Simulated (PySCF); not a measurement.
Work out the structure from these simulated measurements.

Formula: C8H16AlN.

* 1H NMR: chemical shifts (computed TMS as zero) by class: 3.72 (1 H), 3.66 (1 H), 2.67 (1 H), 2.38 (3 H), 2.14 (3 H), 1.94 (3 H), 1.89 (1 H), 1.36 (1 H), -0.04 (1 H), -0.12 (1 H) ppm [GIAO HF/pcSseg-1]
* 13C NMR: chemical shifts (computed TMS as zero) by class: 91.5 (1 C), 79.8 (1 C), 52.7 (1 C), 42.1 (1 C), 35.1 (1 C), 29.6 (1 C), 3.1 (1 C), -2.5 (1 C) ppm [GIAO HF/pcSseg-1]
* Rotational structure: rotational constants A, B, C: 2.018, 0.687, 0.587 GHz [PBE0-D3(BJ)/def2-SVP]
* NMR, other nuclei: isotropic shieldings of nuclei other than C and H, by class: 237 (1 N), 436 (1 Al) ppm [GIAO HF/pcSseg-1]
* Dipole: 5.38 D [HF/pcSseg-1]

Gas-phase values; electronic properties from PySCF, density fitting. Levels stand in brackets. Geometry: PBE0-D3(BJ)/def2-SVP, one conformer, isolated molecule. NMR values are class means; diastereotopic atoms form classes of their own.

Question: What is the compound? Reason from the data.

Answer: Numbering: `[CH3:1][C:2]#[C:3][C@H:4]1[CH2:5][CH2:6][AlH2-:7][N+:8]1([CH3:9])[CH3:10]`. 8 carbons fall into 8 classes; from least to most shielded: alkyne carbon [C2] (91.5 ppm), alkyne carbon [C3] (79.8 ppm), ring sp3 carbon bound to nitrogen [C4] (52.7 ppm), N-methyl carbon [C9] (42.1 ppm), N-methyl carbon [C10] (35.1 ppm), ring CH2 carbon [C5] (29.6 ppm), propargylic carbon [C1] (3.1 ppm), ring CH2 carbon [C6] (-2.5 ppm). Hydrogen classes from least to most shielded: 1 H on an aluminium bonded to C, N and 2 H, Al7 (3.72 ppm), 1 H on an aluminium bonded to C, N and 2 H, Al7 (3.66 ppm), 1 H on an sp3 carbon bound to nitrogen, C4 (2.67 ppm), 3 H on an N-methyl carbon, C9 (2.38 ppm), 3 H on an N-methyl carbon, C10 (2.14 ppm), 3 H on a propargylic carbon, C1 (1.94 ppm), 1 H on a ring CH2 carbon, C5 (1.89 ppm), 1 H on a ring CH2 carbon, C5 (1.36 ppm), 1 H on a ring CH2 carbon, C6 (-0.04 ppm), 1 H on a ring CH2 carbon, C6 (-0.12 ppm). The other shieldings belong to: 237 ppm, nitrogen bonded to Al and 3 C [N8]; 436 ppm, aluminium bonded to C, N and 2 H [Al7]. The optimised geometry has point group C1 and is an asymmetric top. Structure: `CC#C[C@H]1C[CH2][AlH2-][N+]1(C)C`. The assignments are read from this structure; whether some other isomer fits the data as well wasn't checked. The mirror image fits equally.

Wall-clock times with 26 atoms in the input: HF/pcSseg-1 NMR shielding, 63 s; PBE0-D3(BJ)/def2-SVP geometry optimisation, 12 min. They ran on one thread of Arm Neoverse N1. The times give a sense of scale, and aren't a controlled comparison. The hosts were shared with other jobs, which can slow a run.
